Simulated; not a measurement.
`NC=C(F)F` and `C[SiH2]C=C(F)F` differ in one atom or group.

PBE0-D4/def2-TZVP geometries, multiplicity 1. Each molecule was computed in one conformer, which needn't be the lowest.

```csv
property,`NC=C(F)F`
HOMO energy (ωB97M-V/def2-TZVPP) / eV,-8.41
HOMO–LUMO gap (PBE0/def2-TZVPP) / eV,7.09
HOMO energy (B3LYP/def2-TZVPP) / eV,-5.97
HOMO–LUMO gap (ωB97M-V/def2-TZVPP) / eV,10.77
size of the dipole moment (B3LYP/def2-TZVPP) / D,2.19
LUMO energy (PBE0/def2-TZVPP) / eV,0.93
```

**Question.** Give the same properties after the change, and the shifts. (An estimate is asked.)

**Answer.** Computed: 
| property | `C[SiH2]C=C(F)F` | shift |
| --- | --- | --- |
| HOMO energy (ωB97M-V/def2-TZVPP) / eV | -9.92 | -1.51 |
| HOMO–LUMO gap (PBE0/def2-TZVPP) / eV | 7.45 | 0.36 |
| HOMO energy (B3LYP/def2-TZVPP) / eV | -7.47 | -1.50 |
| HOMO–LUMO gap (ωB97M-V/def2-TZVPP) / eV | 11.63 | 0.86 |
| size of the dipole moment (B3LYP/def2-TZVPP) / D | 0.95 | -1.24 |
| LUMO energy (PBE0/def2-TZVPP) / eV | -0.23 | -1.16 |

With PBE0 the HOMO falls by 1.52 eV and the LUMO falls by 1.16 eV, so the gap widens by about 0.36 eV. PBE moves the HOMO by -1.57 eV and ωB97M-V by -1.51 eV. Dipoles are sizes alone; their direction can turn.

B3LYP here is the variant with VWN-RPA as its local correlation; programs differ in this.

Positive LUMOs are unbound, so they and the gaps depend on the basis.

Wall times of runs on species here (8 to 12 atoms): PBE0-D4/def2-TZVPP single point (2 runs), 6 to 7 s each on 2 to 4 threads; B97M-V/def2-TZVPP single point, 16 s on 2 threads; PBE0-D4/def2-TZVP relaxation (2 runs), 45 to 78 s each on 2 to 4 threads; PBE0-D4/def2-TZVP vibrational analysis, 4 min on 2 threads. They ran on Arm Neoverse N1 or Intel Xeon at 2.5 GHz. The hosts were shared with other jobs. The program was a development build.
